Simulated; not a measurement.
All-electron atom: Gd I in [Xe] 4f7 5d1 6s2.

All-electron calculation, Dirac Kohn-Sham, PBE, spin-unpolarised, spherical densities, point nucleus; open shells are shared between the two j in proportion to 2j + 1. Program: a radial shooting solver on a logarithmic mesh with Libxc functionals.

Energy parts (Ry):
total: -22560.1893
kinetic: 24605.1906
electron-nucleus: -55423.9367
Hartree: 8758.1425
exchange-correlation: -499.5857

Orbitals (lengths in bohr, moments of r in powers of bohr):
| orbital | occ. | eigenvalue (Ry) | <r> | small-component weight |
|---|---|---|---|---|
| 1s1/2 | 2 | -3678.759 | 0.02190 | 5.69e-02 |
| 2s1/2 | 2 | -607.0980 | 0.09274 | 1.26e-02 |
| 2p1/2 | 2 | -576.4172 | 0.07746 | 1.26e-02 |
| 2p3/2 | 4 | -525.2708 | 0.08430 | 1.17e-02 |
| 3s1/2 | 2 | -134.5870 | 0.2440 | 3.98e-03 |
| 3p1/2 | 2 | -121.3030 | 0.2336 | 3.92e-03 |
| 3p3/2 | 4 | -110.8109 | 0.2467 | 3.66e-03 |
| 3d3/2 | 4 | -87.89466 | 0.2187 | 3.54e-03 |
| 3d5/2 | 6 | -85.60910 | 0.2228 | 3.47e-03 |
| 4s1/2 | 2 | -27.11014 | 0.5527 | 1.26e-03 |
| 4p1/2 | 2 | -21.93939 | 0.5647 | 1.19e-03 |
| 4p3/2 | 4 | -19.60424 | 0.5942 | 1.10e-03 |
| 4d3/2 | 4 | -11.09075 | 0.6300 | 9.32e-04 |
| 4d5/2 | 6 | -10.66853 | 0.6404 | 9.08e-04 |
| 4f5/2 | 3 | -0.66912 | 0.8594 | 5.37e-04 |
| 4f7/2 | 4 | -0.61360 | 0.8724 | 5.27e-04 |
| 5s1/2 | 2 | -3.64970 | 1.333 | 2.70e-04 |
| 5p1/2 | 2 | -2.22859 | 1.496 | 2.15e-04 |
| 5p3/2 | 4 | -1.90903 | 1.592 | 1.91e-04 |
| 5d3/2 | 0.4 | -0.19808 | 2.788 | 6.70e-05 |
| 5d5/2 | 0.6 | -0.17843 | 2.895 | 6.24e-05 |
| 6s1/2 | 2 | -0.30327 | 3.992 | 2.93e-05 |

The highest occupied level is 5d5/2 at -2.428 eV. Summed over all electrons, <r^2> = 82.80 bohr^2, which gives a Langevin (diamagnetic) susceptibility term of -65.6 x 10^-6 cm^3/mol. For comparison, the ionisation energy in NIST's Atomic Spectra Database is 6.150 eV (measured). In exact Kohn-Sham theory the highest level is minus the ionisation energy, but local and semilocal functionals leave it too shallow, through self-interaction and a potential that decays too fast; potentials with the right tail come closer.

Beside tabulated values, note that spin-unpolarised runs miss the spin-polarisation part of the exchange energy of open shells.

Cost: the run behind this took 0.24 s (wall time) on one thread (processor not recorded).
